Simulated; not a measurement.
Results at the PBE0-D4/def2-TZVP geometry: LUMO energy (PBE0/def2-TZVPP) -0.96 eV; LUMO energy (ωB97M-V/def2-TZVPP) 1.02 eV; HOMO–LUMO gap (B3LYP/def2-TZVPP) 5.21 eV.

Each molecule was computed in one conformer, which needn't be the lowest.

Q: Which molecule gave them?
A. `C[CH]1C[NH][GaH]1`
B. `COC[SiH2]O`
C. `C=CN[CH2][GaH2]`
D. `C=[C](N)[GaH][CH3]`

A: C. The others give `C=[C](N)[GaH][CH3]`: -1.23, 0.47, 4.27; `C[CH]1C[NH][GaH]1`: -0.58, 1.05, 5.34; `COC[SiH2]O`: 0.23, 1.88, 7.05.

B3LYP here is the variant with VWN-RPA as its local correlation; programs differ in this.

Wall time of a run on species here: PBE0-D4/def2-TZVP vibrational analysis, 2.7 min. It ran on 4 threads of Arm Neoverse V2. Shared host; development build.
